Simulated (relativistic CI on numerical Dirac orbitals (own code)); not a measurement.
## Energy levels of Mc IV

Method of calculation: Dirac-Coulomb-Breit CI, orbitals from a KLI potential per configuration, QED by a radiative potential, valence Slater integrals scaled by 0.85, P86 correlation energy added to each configuration (own radial code, finite nucleus).

Configurations in the expansion (outside the closed core [Rn] 5f14): 6d10.7s2, 6d10.7s.7p, 6d10.7s.7d, 6d9.7s2.7p, 6d10.7s.7f, 6d9.7s2.6f, 6d10.7s.8s, 6d10.7s.8p, 6d10.7s.6f, 6d9.7s2.8s, 6d10.7p2, 6d9.7p3, 6d9.6f.7p2, 6d10.7d2, 6d9.7p.7d2, 6d9.6f.7d2. Double excitations out of closed p, d and f shells are left out; levels of such configurations are missing from the list, as are those of other unlisted configurations, and high levels can miss mixing partners. These lack a partner that the ground configuration has and come out too high: 6d9.7s2.8s.

```csv
No.,Configuration,Term,J,E (eV),%,Landé g,Lifetime (s),jj configuration (%)
1,6d10.7s2,1S,0,0.0000,99,,,closed (99)
2,6d10.7s.7p,3P°,0,9.1210,99,,,7s 7p1/2 (99)
3,6d10.7s.7p,3P°,1,10.0702,77,1.384,3.35e-09,7s 7p1/2 (95)
4,6d9.7s2.7p,3P°,2,13.4297,54,1.324,5.34e-02,6d5/2^5 7p1/2 (96)
5,6d9.7s2.7p,3F°,3,13.8947,47,1.106,2.47e-01,6d5/2^5 7p1/2 (100)
6,6d10.7s.7p,3P°,2,17.7918,78,1.348,3.50e-04,7s 7p3/2 (78)
7,6d9.7s2.7p,3F°,2,18.1804,62,0.893,7.45e-04,6d3/2^3 6d5/2^6 7p1/2 (82)
8,6d10.7s.7p,1P°,1,18.7012,38,1.014,1.18e-09,7s 7p3/2 (55)
9,6d10.7s.7p,1P°,1,19.8261,35,0.990,1.21e-10,6d3/2^3 6d5/2^6 7p1/2 (49)
10,6d9.7s2.7p,3F°,4,22.0740,99,1.250,2.95e-04,6d5/2^5 7p3/2 (99)
11,6d9.7s2.7p,1D°,2,22.5021,50,1.201,2.62e-04,6d5/2^5 7p3/2 (97)
12,6d9.7s2.7p,3D°,3,22.8434,71,1.241,2.31e-04,6d5/2^5 7p3/2 (99)
13,6d9.7s2.7p,1P°,1,22.9866,66,1.131,6.32e-11,6d5/2^5 7p3/2 (87)
14,6d10.7p2,3P,0,23.5672,73,,1.53e-10,7p1/2^2 (99)
15,6d9.7s2.7p,3P°,0,26.3916,99,,2.15e-04,6d3/2^3 6d5/2^6 7p3/2 (99)
16,6d9.7s2.7p,3F°,3,26.9460,50,1.069,1.80e-04,6d3/2^3 6d5/2^6 7p3/2 (98)
17,6d9.7s2.7p,3D°,1,27.0315,47,0.978,5.28e-10,6d3/2^3 6d5/2^6 7p3/2 (97)
18,6d9.7s2.7p,3D°,2,27.3533,54,1.067,1.87e-04,6d3/2^3 6d5/2^6 7p3/2 (99)
19,6d10.7s.8s,3S,1,27.3613,99,1.995,1.73e-10,7s 8s (99)
20,6d10.7s.8s,1S,0,27.9672,99,,2.93e-10,7s 8s (99)
21,6d10.7s.7d,1D,2,29.0489,74,1.033,6.58e-10,7s 7d3/2 (56)
22,6d10.7s.7d,3D,1,29.1701,99,0.511,9.94e-11,7s 7d3/2 (99)
23,6d10.7s.7d,3D,2,29.3626,90,1.162,1.15e-10,7s 7d5/2 (53)
24,6d10.7s.7d,3D,3,29.7055,99,1.334,1.96e-10,7s 7d5/2 (99)
25,6d10.7p2,3P,1,30.6353,97,1.496,8.71e-11,7p1/2 7p3/2 (97)
26,6d10.7s.8p,3P°,0,30.7141,100,,3.52e-09,7s 8p1/2 (100)
27,6d10.7s.8p,3P°,1,30.8022,71,1.359,1.54e-09,7s 8p1/2 (99)
28,6d10.7p2,1D,2,31.7990,41,1.169,6.79e-11,7p1/2 7p3/2 (74)
29,6d10.7s.6f,3F°,4,31.9843,98,1.250,1.66e-08,7s 6f7/2 (98)
30,6d10.7s.6f,3F°,3,32.0445,98,1.083,1.07e-08,7s 6f5/2 (50)
31,6d10.7s.6f,3F°,2,32.0803,98,0.667,8.19e-09,7s 6f5/2 (98)
32,6d9.7s2.8s,3D,3,32.1800,99,1.334,1.85e-10,6d5/2^5 8s (99)
33,6d9.7s2.8s,1D,2,32.2772,57,1.070,1.84e-10,6d5/2^5 8s (98)
34,6d10.7s.6f,1F°,3,32.6444,99,1.000,4.98e-09,7s 6f7/2 (51)
35,6d10.7s.8p,3P°,2,32.9188,100,1.501,9.16e-10,7s 8p3/2 (100)
36,6d10.7s.8p,1P°,1,33.1444,69,1.142,7.09e-10,7s 8p3/2 (98)
37,6d9.7s2.6f,3P°,0,35.8540,99,,1.19e-06,6d5/2^5 6f5/2 (99)
38,6d9.7s2.6f,3P°,1,36.0542,79,1.307,1.54e-09,6d5/2^5 6f5/2 (85)
39,6d9.7s2.6f,3H°,6,36.2592,99,1.167,2.10e-05,6d5/2^5 6f7/2 (99)
40,6d9.7s2.6f,3P°,2,36.2664,47,1.285,3.79e-07,6d5/2^5 6f7/2 (80)
41,6d9.7s2.6f,3H°,5,36.4455,50,1.018,5.59e-06,6d5/2^5 6f5/2 (96)
42,6d9.7s2.6f,3F°,2,36.6703,37,0.911,2.45e-08,6d5/2^5 6f5/2 (79)
43,6d9.7s2.6f,3D°,3,36.6779,55,1.214,2.62e-08,6d5/2^5 6f7/2 (53)
44,6d9.7s2.6f,3F°,4,36.7511,71,1.194,1.37e-08,6d5/2^5 6f7/2 (90)
45,6d9.7s2.8s,3D,1,36.8025,100,0.498,1.83e-10,6d3/2^3 6d5/2^6 8s (100)
46,6d9.7s2.8s,3D,2,36.8679,58,1.097,1.91e-10,6d3/2^3 6d5/2^6 8s (100)
47,6d9.7s2.6f,3G°,5,36.8702,84,1.171,1.86e-05,6d5/2^5 6f7/2 (96)
48,6d9.7s2.6f,3G°,4,36.9118,42,0.994,4.61e-07,6d5/2^5 6f5/2 (93)
49,6d9.7s2.6f,1F°,3,37.0430,51,0.982,3.56e-08,6d5/2^5 6f5/2 (51)
50,6d10.7s.7f,3F°,2,37.9772,98,0.674,1.47e-09,7s 7f5/2 (98)
51,6d10.7s.7f,3F°,3,37.9936,96,1.082,1.43e-09,7s 7f5/2 (53)
52,6d10.7s.7f,3F°,4,38.0009,96,1.247,1.35e-09,7s 7f7/2 (96)
53,6d9.7s2.6f,3D°,1,38.1937,67,0.732,2.11e-11,6d5/2^5 6f7/2 (66)
54,6d10.7s.7f,1F°,3,38.2073,100,1.000,1.75e-09,7s 7f7/2 (55)
55,6d10.7p2,3P,2,39.3270,59,1.302,4.72e-11,7p3/2^2 (98)
56,6d10.7p2,1S,0,40.6341,71,,3.70e-11,7p3/2^2 (98)
57,6d9.7s2.6f,3P°,2,40.8309,52,1.312,9.83e-07,6d3/2^3 6d5/2^6 6f7/2 (91)
58,6d9.7s2.6f,3H°,4,41.0518,83,0.835,5.30e-06,6d3/2^3 6d5/2^6 6f5/2 (93)
59,6d9.7s2.6f,3H°,5,41.1074,44,1.044,2.07e-05,6d3/2^3 6d5/2^6 6f7/2 (99)
60,6d9.7s2.6f,3F°,2,41.3658,61,0.817,3.21e-07,6d3/2^3 6d5/2^6 6f5/2 (91)
61,6d9.7s2.6f,3F°,3,41.3892,43,1.115,5.20e-07,6d3/2^3 6d5/2^6 6f7/2 (98)
62,6d9.7s2.6f,3G°,4,41.5208,41,1.079,,6d3/2^3 6d5/2^6 6f7/2 (93)
63,6d9.7s2.6f,3G°,3,41.6845,63,0.856,,6d3/2^3 6d5/2^6 6f5/2 (98)
64,6d9.7s2.6f,1P°,1,43.7519,78,0.964,4.31e-12,6d3/2^3 6d5/2^6 6f5/2 (79)
65,6d9.7p3,3F°,4,47.1502,48,1.273,,6d5/2^5 7p3/2 (98)
```

Energies count from the lowest computed level; ° marks odd parity; lifetimes are radiative, by E1, M1, E2, M2, E3 decay to levels of this space only; some are left blank where a channel outside the calculation adds to the decay or the decay crosses a small, uncertain gap. Filled j subshells are mostly left out of the jj labels.

The mean weight of the leading LS term, summed over parents, in these 65 levels is 73 %, and that of the leading jj configuration (from the same eigenvectors) 88 %, so jj coupling describes them better and the LS labels are nominal.

Correlation outside the listed configurations is missing or only estimated: errors of thousands of cm⁻¹ between configurations and terms are usual at this charge. Rates and lifetimes follow the computed energies and can be off by large factors. The fine structure of a lone outer electron comes out too small, for d and f at times inverted, and misplaced configurations move strength between like terms.

LS names give the leading component of a level, which can be under half, so a name can repeat, a term be missing and a line seem to break the LS rules.

The run behind this needed 3.4 s of wall time on one thread of Arm Neoverse V1. The host was shared with other jobs.
